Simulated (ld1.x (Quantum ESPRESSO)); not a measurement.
## Plane-wave convergence, RRKJ potential for Nd

```json
{"Element": "Nd (Z = 60)", "Generator": "ld1.x (Quantum ESPRESSO) 7.5", "Type": "norm-conserving RRKJ (Kleinman–Bylander form)", "Functional": "PBE", "Relativity": "scalar-relativistic", "Frozen core": "[Kr] 4d10", "Valence charge": "14", "Reference configuration": "4f4 5s2 5p6 5d0 6s2 6p0", "Partial waves": "5p (bound): rc 2.10 bohr; 5d (bound, empty): rc 4.05 bohr; 4f (bound): rc 1.25 bohr; 5s (bound): rc 1.70 bohr", "Local potential": "the s channel", "Core correction": "Bessel-smoothed model core, default radius (core density twice the valence density)", "rho0": "0.001"}
```

Occupied shells without a wave of their own: 6s. They enter only through the test configuration that unscreens the potential, and ld1.x also counts them in the model core charge.

The pseudo-atom Hamiltonian at the reference potential is diagonalised in spherical Bessel functions j_l(qr) that vanish at 20 bohr, with q² up to the cutoff. All-electron valence levels (Ry): 5p -1.6235, 6p -0.0905, 5d -0.1409, 4f -0.1287, 5s -2.9740, 6s -0.2574.

Problem. How do the lowest levels (Ry) of each channel move with the cutoff, and are there ghosts?

Solution.

```json
{"cutoff (Ry)": "8", "p #1": "-1.5498", "p #2": "-0.0856", "d #1": "-0.1395", "d #2": "0.0440", "f #1": "0.0890", "f #2": "0.1963", "s #1": "-2.6243", "s #2": "-0.2251", "Σ f·Δε (mRy)": "2088.0"}
{"cutoff (Ry)": "18", "p #1": "-1.5898", "p #2": "-0.0883", "d #1": "-0.1409", "d #2": "0.0438", "f #1": "0.0889", "f #2": "0.1961", "s #1": "-2.9405", "s #2": "-0.2584", "Σ f·Δε (mRy)": "1149.1"}
{"cutoff (Ry)": "30", "p #1": "-1.6226", "p #2": "-0.0908", "d #1": "-0.1409", "d #2": "0.0438", "f #1": "0.0889", "f #2": "0.1961", "s #1": "-2.9522", "s #2": "-0.2610", "Σ f·Δε (mRy)": "923.4"}
{"cutoff (Ry)": "50", "p #1": "-1.6235", "p #2": "-0.0909", "d #1": "-0.1409", "d #2": "0.0438", "f #1": "0.0889", "f #2": "0.1960", "s #1": "-2.9725", "s #2": "-0.2626", "Σ f·Δε (mRy)": "874.6"}
{"cutoff (Ry)": "70", "p #1": "-1.6235", "p #2": "-0.0909", "d #1": "-0.1409", "d #2": "0.0438", "f #1": "0.0889", "f #2": "0.1955", "s #1": "-2.9731", "s #2": "-0.2627", "Σ f·Δε (mRy)": "872.6"}
{"cutoff (Ry)": "110", "p #1": "-1.6235", "p #2": "-0.0909", "d #1": "-0.1409", "d #2": "0.0438", "f #1": "-0.0866", "f #2": "0.0894", "s #1": "-2.9739", "s #2": "-0.2628", "Σ f·Δε (mRy)": "168.8"}
{"cutoff (Ry)": "160", "p #1": "-1.6235", "p #2": "-0.0909", "d #1": "-0.1409", "d #2": "0.0438", "f #1": "-0.1278", "f #2": "0.0893", "s #1": "-2.9740", "s #2": "-0.2628", "Σ f·Δε (mRy)": "3.8"}
{"cutoff (Ry)": "260", "p #1": "-1.6235", "p #2": "-0.0909", "d #1": "-0.1409", "d #2": "0.0438", "f #1": "-0.1288", "f #2": "0.0893", "s #1": "-2.9740", "s #2": "-0.2628", "Σ f·Δε (mRy)": "0.1"}
{"cutoff (Ry)": "400", "p #1": "-1.6235", "p #2": "-0.0909", "d #1": "-0.1409", "d #2": "0.0438", "f #1": "-0.1288", "f #2": "0.0893", "s #1": "-2.9740", "s #2": "-0.2628", "Σ f·Δε (mRy)": "0.0"}
```

Result: no extra level below or beside the all-electron valence levels (p, d, f, s tested); 10 mRy is reached at 140 Ry and 1 mRy at 200 Ry.

ld1.x takes every shell without a wave as core, so the model core holds the 6s electrons as well and exchange and correlation see them twice. This cancels in the reference configuration, but the file is broken for other ones, and its errors say nothing about a proper core correction. Its largest configuration-test error is -1202 meV.

Timing: the calculation behind this took 5.4 s of wall time on one thread (processor not recorded).
